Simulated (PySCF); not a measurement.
Finite-field polarisability of Se⁺ (selenium, charge +1)

[Ar] 3d10 4s2 4p3, high-spin 4S determinant. Computed with PySCF 2.14 in def2-TZVPPD, with no relativity, point nucleus. Frozen: [Ar] 3d10. Energy changes in a uniform field (μhartree):

```
axis  F (au)        HF       MP2      CCSD   CCSD(T)
   x  0.0037   -98.580   -96.198   -96.074   -95.971
   x  0.0074  -394.399  -384.873  -384.375  -383.964
```

Derive α along x at CCSD(T) from the two fields.

With ΔE = −αF²/2 − γF⁴/24, α = −(16 ΔE(F) − ΔE(2F))/(6F²) = 14.02 bohr³.

And the mean polarisability at each level?

HF 14.40, MP2 14.05, CCSD 14.03, CCSD(T) 14.02 bohr³.
